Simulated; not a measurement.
Reaction (formal exchange of groups at the Si–C bond): `O[Si](O)(O)CF` + `CN[SiH](C)O` → `C[SiH](O)[Si](O)(O)O` + `CNCF`

Program: an electronic-structure code. Geometries: PBE0-D4/def2-TZVP. ΔE: electronic, gas phase. CCSD(T)/CBS adds triple-zeta CCSD(T) − MP2 to the extrapolated MP2 energy (def2 sets, frozen cores). DFT in def2-TZVPP. B3LYP here is the variant with VWN-RPA as its local correlation; programs differ in this. One conformer a species, not always the lowest.

`O[Si](O)(O)CF`:

Cartesian coordinates in Å:
```
O -0.646 -0.536 -1.550
Si 0.281 -0.326 -0.219
O 1.716 0.297 -0.701
O 0.612 -1.692 0.605
C -0.682 0.742 0.997
F -1.534 1.603 0.294
H -1.525 -0.151 -1.520
H 1.713 0.772 -1.533
H 1.391 -2.187 0.344
H -1.299 0.125 1.657
H -0.027 1.353 1.625
```

`CN[SiH](C)O`:

Cartesian coordinates in Å:
```
C 0.599 -1.590 0.906
N 0.303 -1.090 -0.418
Si -0.014 0.539 -0.830
C -1.324 1.353 0.205
O 1.309 1.505 -0.603
H -0.250 -2.112 1.365
H 1.454 -2.274 0.902
H 0.863 -0.758 1.563
H 0.121 -1.803 -1.103
H -0.402 0.470 -2.268
H -2.285 0.848 0.082
H -1.057 1.322 1.265
H -1.445 2.402 -0.076
H 2.127 1.190 -0.991
```

`C[SiH](O)[Si](O)(O)O`:

Cartesian coordinates in Å:
```
C -0.187 1.307 -1.909
Si -0.915 0.600 -0.348
O -2.158 -0.417 -0.751
Si 0.610 -0.649 0.929
O -0.358 -1.861 1.480
O 1.856 -1.337 0.111
O 1.354 0.203 2.128
H 0.265 0.521 -2.518
H -0.962 1.800 -2.501
H 0.581 2.048 -1.673
H -1.424 1.732 0.490
H -2.240 -1.188 -0.185
H 0.063 -2.628 1.878
H 2.708 -0.909 0.204
H 0.806 0.778 2.665
```

`CNCF`:

Cartesian coordinates in Å:
```
C -0.216 -1.195 0.168
N -0.520 0.205 0.382
C 0.429 1.122 -0.077
F 0.616 1.095 -1.475
H -0.162 -1.481 -0.889
H 0.748 -1.425 0.630
H -0.972 -1.810 0.659
H -1.453 0.446 0.080
H 1.408 0.900 0.356
H 0.122 2.142 0.166
```

| level | ΔE (kJ/mol) | difference from CCSD(T)/CBS |
| --- | --- | --- |
| r2SCAN-D4 | 83.6 | -8.5 |
| PBE0-D4 | 75.3 | -16.8 |
| B3LYP-D4 | 84.6 | -7.5 |
| ωB97X-V | 83.6 | -8.5 |
| ωB97M-V | 94.4 | 2.3 |
| B2PLYP | 89.3 | -2.8 |
| PBE | 65.6 | -26.5 |
| PBE0 | 75.4 | -16.7 |
| B3LYP | 84.5 | -7.6 |
| MP2/def2-TZVPP | 95.4 | 3.3 |
| SCS-MP2/def2-TZVPP | 95.0 | 2.9 |
| CCSD/def2-TZVPP | 92.9 | 0.8 |
| HF/def2-QZVPP | 102.3 | 10.2 |
| SCS-MP2/def2-QZVPP | 97.1 | 5.0 |
| HF/CBS(def2) | 102.5 | 10.4 |
| MP2/CBS(def2) | 97.9 | 5.8 |
| CCSD(T)/CBS | 92.1 | 0 |

Largest T1 diagnostic among the species: 0.012.

From PBE to PBE0 (25 % exact exchange), in def2-TZVPP and without D4, ΔE moves by +9.8 kJ/mol. In def2-TZVPP, CCSD(T) changes the Hartree–Fock value by −11.1 kJ/mol (the triples alone add −3.2 kJ/mol) and MP2 changes it by −5.4 kJ/mol.

CCSD(T)/CBS has its own doubt, a few kJ/mol and more with outer-core shells, so smaller differences from it don't rank the levels.

Wall-clock times of runs on species here (10 to 15 atoms): PBE0-D4/def2-TZVPP single point (4 runs), 2.5 to 11 s each on 2 to 4 threads, plus one NVIDIA H100 GPU for one of the runs; wB97X-V/def2-TZVPP single point (4 runs), 6.5 to 11 s each on 2 to 4 threads, plus one NVIDIA H100 GPU for one of the runs; MP2/def2-QZVPP single point (4 runs), 13 to 35 s each on 2 to 4 threads, plus one NVIDIA H100 GPU for one of the runs; CCSD(T)/def2-TZVPP single point (4 runs), 15 s to 5.7 min each on 2 to 4 threads, plus one NVIDIA H100 GPU for one of the runs. They ran on various AMD EPYC and Arm Neoverse processors. The hosts and some GPUs were shared with other jobs. The program was a development build.
